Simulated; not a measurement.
Input (SVWN5/def2-TZVP):

Input:
```yaml
crystal:
  periodic: [false, false, false]
  atoms:
    - {symbol: W, position_ang: [-0.00000000, -0.00000000, -0.42888623]}
    - {symbol: Cl, position_ang: [0.00000000, 0.00000000, 1.86691652]}
basis:
  gaussian:
    orbitals: def2-TZVP
hamiltonian:
  xc: {name: SVWN5}
magnetization: {spin_polarized: true, initial_magnetization: 5}
relax: {f_tol: 0.003, max_steps: 100}
```

End of the output:

```
mean field evaluation 2: about -14297.6307 eV, gradient 3.1e1 eV
mean field evaluation 4: about -14302.7013 eV, gradient 3.8e0 eV
mean field evaluation 8: about -14302.7792 eV, gradient 2.3e-2 eV
mean field evaluation 16: about -14301.5128 eV, gradient 5.3e0 eV
mean field evaluation 32: about -14302.2453 eV, gradient 1.6e0 eV
mean field -14302.77425868 eV, -525.6172592379 hartree, gradient 6.8e-5 eV, S^2 8.759398; 6 other end points of the search recorded, 0 dependent functions left out
the calculation of the forces begins
reference -14302.77428856 eV, -525.6172603361 hartree; 18, 13 occupied and 59, 64 virtual orbitals, 580 factors
relax step   1: F+E_penalty+E_count = -14302.77425868 eV  Δ(F+E_penalty+E_count) = +0.000e0 eV  max|allowed force component| = 8.704e-1 eV/Å  Δτ_max = 0.0000 Å  (134 SCF iters, accepted)
these checks for a lower state are left out or cut short: starts, cluster_reference, orbital_swaps, neighbouring_geometries, increment
integrals: 0.02 GiB planned
580 factors; their error is unknown
mean field: 0.19 GiB planned
mean field -14302.79939562 eV, -525.6181830033 hartree, gradient 1.9e-5 eV, S^2 8.758348; 0 other end points of the search recorded, 0 dependent functions left out
the calculation of the forces begins
reference -14302.79942550 eV, -525.6181841013 hartree; 18, 13 occupied and 59, 64 virtual orbitals, 580 factors
relax step   2: F+E_penalty+E_count = -14302.79939562 eV  Δ(F+E_penalty+E_count) = -2.514e-2 eV  max|allowed force component| = 1.428e-1 eV/Å  Δτ_max = 0.0323 Å  (33 SCF iters, accepted)
these checks for a lower state are left out or cut short: starts, cluster_reference, orbital_swaps, neighbouring_geometries, increment
integrals: 0.02 GiB planned
580 factors; their error is unknown
mean field: 0.19 GiB planned
mean field evaluation 64: about -14302.8051 eV, gradient 4.9e-3 eV
mean field -14302.79996609 eV, -525.6182039679 hartree, gradient 2.2e-5 eV, S^2 8.758473; 0 other end points of the search recorded, 0 dependent functions left out
the calculation of the forces begins
reference -14302.79999597 eV, -525.6182050660 hartree; 18, 13 occupied and 59, 64 virtual orbitals, 580 factors
relax step   3: F+E_penalty+E_count = -14302.79996609 eV  Δ(F+E_penalty+E_count) = -5.705e-4 eV  max|allowed force component| = 4.677e-3 eV/Å  Δτ_max = 0.0042 Å  (28 SCF iters, accepted)
these checks for a lower state are left out or cut short: starts, cluster_reference, orbital_swaps, neighbouring_geometries, increment
integrals: 0.02 GiB planned
580 factors; their error is unknown
mean field: 0.19 GiB planned
mean field -14302.79996672 eV, -525.6182039910 hartree, gradient 1.0e-5 eV, S^2 8.758469; 0 other end points of the search recorded, 0 dependent functions left out
the calculation of the forces begins
reference -14302.79999660 eV, -525.6182050891 hartree; 18, 13 occupied and 59, 64 virtual orbitals, 580 factors
relax step   4: F+E_penalty+E_count = -14302.79996672 eV  Δ(F+E_penalty+E_count) = -6.282e-7 eV  max|allowed force component| = 2.986e-5 eV/Å  Δτ_max = 0.0001 Å  (20 SCF iters, accepted)
integrals: 0.02 GiB planned
580 factors; their error is unknown
mean field: 0.19 GiB planned
mean field evaluation 96: about -14301.6499 eV, gradient 2.0e-1 eV
mean field -14302.79996672 eV, -525.6182039910 hartree, gradient 1.0e-5 eV, S^2 8.758469; 4 other end points of the search recorded, 0 dependent functions left out
the calculation of the forces begins
reference -14302.79999660 eV, -525.6182050891 hartree; 18, 13 occupied and 59, 64 virtual orbitals, 580 factors
Total energy: -14302.79999660 eV, -525.6182050891 hartree
Atom 0 at     0.000000    -0.000000    -0.400578 Å, force     0.000000    -0.000000     0.000030 eV/Å
Atom 1 at    -0.000000     0.000000     1.838608 Å, force    -0.000000     0.000000    -0.000030 eV/Å
Dipole moment:    -0.000000    -0.000000    -0.525432 e Å
```

The spin state was set by rule; other spins were not relaxed.
